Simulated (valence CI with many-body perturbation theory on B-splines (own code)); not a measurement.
The numbers below are computed, except where a source is named.
**A CI+MBPT run for Ac¹⁶⁺**

The program does CI of the valence electrons with many-body perturbation theory for a frozen closed Dirac-Fock core.

Command, and the settings that its task file holds:

```sh
python run_cv.py task.json out
```

```
atom Ac  Z=89  mass_number=227  rms_radius_fm=5.6697
core [Xe] 4f14
valence 6d5
avg = 1
basis = S
breit = 1
cap = 10000
capref = 1200
cscale = 1
de = 0.0
dress = 0
eps = 2e-08
extrap = 1
h = 0.27
hh = 1
l2 = 3
lcore = 6
maxit = 60
n2 = 5
natural = 1
nlev = 20
nno = [3, 3, 3, 3, 1]
nroot = 26
nsp = [3, 3, 2, 2, 0]
pt2 = 1
qed = 1
rpa = 1
s1 = 1
s2 = 1
s3 = 1
screen = 1
tol = 2e-05
whole = 1
```

Task: What became of the run, and why?

Result: It gave no result: the start configuration must fill the lowest shells above the core. The program said: "6d is not the lowest shell of its kind above the core".

Run time: the run behind this lasted 0.7 s of wall time on one thread of Arm Neoverse V2. The host was shared with other jobs.
